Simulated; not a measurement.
Ac III, configuration [Rn] 7s1.

Method: scalar-relativistic Kohn-Sham, LDA (Slater exchange, Perdew-Wang correlation), spin-polarised, spherical densities, point nucleus; open shells are filled with parallel spins first (spin-orbit coupling, left out, can overturn this in heavy ions); computed with a radial shooting solver on a logarithmic mesh with Libxc functionals.

Energy parts (eV):
part                       energy
total                  -699065.33
kinetic                 812059.28
electron-nucleus      -1760315.24
Hartree                 260930.23
exchange-correlation    -11739.61

Orbitals (lengths in bohr, moments of r in powers of bohr; <r^-3> diverges for s and p1/2):
| orbital | occ. | eigenvalue (eV) | <1/r> | <r^-3> |
|---|---|---|---|---|
| 1s up | 1 | -107058.3 | 115.9 | - |
| 1s down | 1 | -107058.3 | 115.9 | - |
| 2s up | 1 | -19776.70 | 27.29 | - |
| 2s down | 1 | -19776.69 | 27.29 | - |
| 2p up | 3 | -16608.41 | 23.15 | 41300 |
| 2p down | 3 | -16608.41 | 23.15 | 41300 |
| 3s up | 1 | -4942.056 | 10.08 | - |
| 3s down | 1 | -4942.050 | 10.08 | - |
| 3p up | 3 | -4055.333 | 8.905 | 9888 |
| 3p down | 3 | -4055.327 | 8.905 | 9888 |
| 3d up | 5 | -3247.472 | 8.295 | 1131 |
| 3d down | 5 | -3247.466 | 8.295 | 1131 |
| 4s up | 1 | -1237.831 | 4.385 | - |
| 4s down | 1 | -1237.822 | 4.385 | - |
| 4p up | 3 | -947.8892 | 3.883 | 2553 |
| 4p down | 3 | -947.8793 | 3.883 | 2553 |
| 4d up | 5 | -643.2991 | 3.506 | 263.9 |
| 4d down | 5 | -643.2883 | 3.506 | 263.9 |
| 4f up | 7 | -315.3619 | 3.154 | 57.71 |
| 4f down | 7 | -315.3509 | 3.154 | 57.71 |
| 5s up | 1 | -277.1463 | 1.948 | - |
| 5s down | 1 | -277.1252 | 1.948 | - |
| 5p up | 3 | -189.3684 | 1.682 | 575.8 |
| 5p down | 3 | -189.3419 | 1.682 | 575.8 |
| 5d up | 5 | -94.4243 | 1.373 | 46.80 |
| 5d down | 5 | -94.3860 | 1.373 | 46.81 |
| 6s up | 1 | -54.9101 | 0.8243 | - |
| 6s down | 1 | -54.8313 | 0.8251 | - |
| 6p up | 3 | -34.0846 | 0.6616 | 92.49 |
| 6p down | 3 | -33.9252 | 0.6647 | 93.45 |
| 7s up | 1 | -15.2500 | 0.3449 | - |
| 7s down | 0 | -14.5436 | 0.3451 | - |

The highest occupied level is 7s up at -15.250 eV. The density falls to 0.001 e/bohr^3 at r = 4.52 bohr. For comparison, the ionisation energy in NIST's Atomic Spectra Database is 17.44 eV (semi-empirical). In exact Kohn-Sham theory the highest level is minus the ionisation energy, but local and semilocal functionals leave it too shallow, through self-interaction and a potential that decays too fast; potentials with the right tail come closer.

The run behind this needed 0.46 s of wall time on one thread (processor not recorded).
